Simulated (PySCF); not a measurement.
B(H)2(Cl)(NH3) (BClH5N), SMILES BCl.N (of its parts, which are bonded in the computed structure), neutral, multiplicity 1. Atoms are numbered in the order given.

```xyz
8

B      0.8141    -0.4313     0.0000
H      1.4325    -0.5810     1.0162
H      1.4325    -0.5810    -1.0162
Cl    -0.1563     1.1689     0.0000
N     -0.3494    -1.5824     0.0000
H     -0.9419    -1.4797    -0.8209
H      0.0522    -2.5173     0.0000
H     -0.9419    -1.4797     0.8209
```
Charge 0, spin multiplicity 1.

The structure is a stationary point at B3LYP-D3(BJ)/def2-TZVP.

All values below come from TDDFT-CAM-B3LYP/def2-SVPD run with PySCF.

Vertical excitations.  State labels are in the subgroup Cs.

| state | symmetry | energy (eV) | λ (nm) | f | main pairs |
|---|---|---|---|---|---|
| S1 | A" | 6.19 | 200 | 0.000 | HOMO→LUMO 96 % |
| S2 | A' | 6.92 | 179 | 0.075 | HOMO−1→LUMO 94 % |
| S3 | A" | 7.58 | 164 | 0.040 | HOMO→LUMO+2 58 %, HOMO→LUMO+1 20 %, HOMO→LUMO+4 11 % |
| S4 | A" | 7.90 | 157 | 0.010 | HOMO→LUMO+1 68 %, HOMO→LUMO+2 20 % |
| S5 | A' | 8.00 | 155 | 0.041 | HOMO→LUMO+3 92 % |
| S6 | A' | 8.19 | 151 | 0.036 | HOMO−1→LUMO+2 49 %, HOMO−1→LUMO+4 16 %, HOMO−2→LUMO 16 %, HOMO−1→LUMO+1 10 % |
| S7 | A" | 8.25 | 150 | 0.002 | HOMO→LUMO+4 69 %, HOMO→LUMO+2 11 % |
| S8 | A' | 8.33 | 149 | 0.012 | HOMO−2→LUMO 74 %, HOMO−1→LUMO+2 14 % |
| S9 | A" | 8.45 | 147 | 0.034 | HOMO−3→LUMO 53 %, HOMO−1→LUMO+3 27 % |
| S10 | A" | 8.54 | 145 | 0.004 | HOMO−1→LUMO+3 68 %, HOMO−3→LUMO 19 % |
| T1 | A" | 6.11 | 203 | 0 | HOMO→LUMO 94 % |
| T2 | A' | 6.69 | 185 | 0 | HOMO−1→LUMO 93 % |
| T3 | A" | 7.33 | 169 | 0 | HOMO→LUMO+2 48 %, HOMO→LUMO+4 23 %, HOMO→LUMO+1 15 % |
| T4 | A" | 7.79 | 159 | 0 | HOMO→LUMO+1 65 %, HOMO→LUMO+2 21 % |
Triplets are in the Tamm–Dancoff approximation, which puts them higher than full response would, so one can lie above its singlet here.
